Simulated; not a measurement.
Two structures of C2H8OSi, singlet, reached by relaxing down either side of one saddle point (PBE0-D4/def2-TZVP). Energies are electronic, without zero-point energy. Computed with an electronic-structure code (basis: def2-TZVPP and def2-QZVPP); correlated methods freeze the cores. Extrapolation: Hartree–Fock as exp(−7.88 √X), correlation as X^−2.97. First:

| atom | x (Å) | y (Å) | z (Å) |
| --- | --- | --- | --- |
| Si1 | -0.3618 | 0.8607 | 0.5145 |
| O2 | -0.6981 | -0.7146 | 0.8539 |
| C3 | 0.2463 | -1.7452 | 0.7024 |
| C4 | -0.0424 | 1.1478 | -1.2994 |
| H5 | 0.8361 | 0.5967 | -1.6445 |
| H6 | -1.5502 | 1.6231 | 0.9693 |
| H7 | 0.8409 | 1.2878 | 1.2900 |
| H8 | 1.1917 | -1.5067 | 1.2057 |
| H9 | 0.4575 | -1.9468 | -0.3543 |
| H10 | -0.1602 | -2.6543 | 1.1494 |
| H11 | -0.8996 | 0.8411 | -1.9034 |
| H12 | 0.1400 | 2.2104 | -1.4836 |

Second:

Si1  (-0.318, 1.250, 0.268)
O2  (-0.528, -0.859, 0.193)
C3  (0.472, -1.730, 0.729)
C4  (-0.240, 1.694, -1.382)
H5  (-0.474, -0.826, -0.779)
H6  (-1.550, 1.399, 1.075)
H7  (0.907, 1.130, 1.102)
H8  (0.392, -1.677, 1.812)
H9  (1.472, -1.414, 0.423)
H10  (0.284, -2.754, 0.403)
H11  (-1.121, 1.993, -1.937)
H12  (0.703, 1.793, -1.907)
(Å)

Q: Which bonds change from the first to the second?

A: C₂H₈OSi (CO[SiH2]C) → CH₄Si ([CH2][SiH2]) + CH₄O ([CH3][OH]) (still joined by a long Si–O bond); bonds formed: O2–H5; bonds broken: C4–H5; bonds weakened to dative contacts: Si1–O2.

Q: Give the saddle point's structure and its height above each. (An estimate is asked for; the value comes from the calculation.)

A: Computed: 3.112 eV above the first and 0.097 eV above the second (CCSD(T) at an estimated basis limit (MP2 extrapolated from triple and quadruple zeta, plus CCSD(T) − MP2 in triple zeta)).
Si1  (-0.328, 1.172, 0.353)
O2  (-0.498, -0.719, 0.184)
C3  (0.457, -1.667, 0.673)
C4  (-0.254, 1.372, -1.381)
H5  (-0.383, -0.439, -0.822)
H6  (-1.542, 1.444, 1.160)
H7  (0.896, 1.202, 1.200)
H8  (0.356, -1.717, 1.755)
H9  (1.474, -1.362, 0.413)
H10  (0.235, -2.643, 0.241)
H11  (-1.113, 1.751, -1.926)
H12  (0.698, 1.605, -1.850)
(Å)

T1 diagnostic: at most 0.014.

Labels in which every atom is bracketed show which atoms are joined, not bond orders.

For scale, one of the runs: CCSD(T)/def2-TZVPP, 247 basis functions, launched by `dft run in.yaml --threads 4 --pin off --events-out ev --progress --plain --max-ram 9574MiB`. The run took 98 s on 4 CPU threads of an Arm Neoverse V2 (shared host), with 5.1 GiB of host memory at its peak.
